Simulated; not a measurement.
Compare A (`CC1N[SiH2]1`) with its isomer B (`C=N[SiH2]C`).

Program: an electronic-structure code. Geometries: PBE0-D4/def2-TZVP. ΔE: electronic, gas phase. CCSD(T)/CBS adds triple-zeta CCSD(T) − MP2 to the extrapolated MP2 energy (def2 sets, frozen cores). DFT in def2-TZVPP. B3LYP here is the variant with VWN-RPA as its local correlation; programs differ in this. Each species was taken in one conformer, which may not be the lowest.

(1) Which is lower in electronic energy at CCSD(T)/CBS, and by how much? (Estimate.)

(2) Give E(B) − E(A) in kJ/mol with ωB97M-V, r2SCAN-D4, CCSD/def2-TZVPP, B3LYP-D4, CCSD(T)/def2-SVP, CCSD(T)/def2-TZVPP, BLYP-D4. (Estimate.)

(3) Does the order hold for the free energy at 298.15 K (harmonic terms from PBE0-D4)? (Best estimate.)

Largest T1 diagnostic: 0.012.

Answers

(1) Computed: B, by 90.2 kJ/mol.

(2) Computed: ωB97M-V -88.5, r2SCAN-D4 -83.4, CCSD/def2-TZVPP -96.4, B3LYP-D4 -99.4, CCSD(T)/def2-SVP -95.1, CCSD(T)/def2-TZVPP -94.0, BLYP-D4 -102.0. None reverses the order clearly.

(3) The calculation gave: Yes: G(B) − G(A) = -101.0 kJ/mol, for one conformer each.

Leaving LDA and LC-ωPBE aside and taking each functional with its dispersion term where it has one, the values, not all of them listed here, spread over 26.7 kJ/mol, from BHLYP-D4 to HSE06-D4. LDA lies +25.4 kJ/mol from PBE without D4. In def2-TZVPP, CCSD(T) changes the Hartree–Fock value by +32.8 kJ/mol (the triples alone add +2.4 kJ/mol) and MP2 changes it by +41.2 kJ/mol.

Wall times of runs on species here (11 atoms): BLYP-D4/def2-TZVPP single point (2 runs), 1.8 to 3.1 s each; CCSD(T)/def2-SVP single point (2 runs), 3.2 to 4.5 s each; B97M-V/def2-TZVPP single point (2 runs), 7.5 to 15 s each; CCSD(T)/def2-TZVPP single point (2 runs), 75 s to 8 min each. They ran on 2 to 4 threads of Arm Neoverse V1 (where recorded). Some hosts were shared, so the times are rough. The program was a development build.
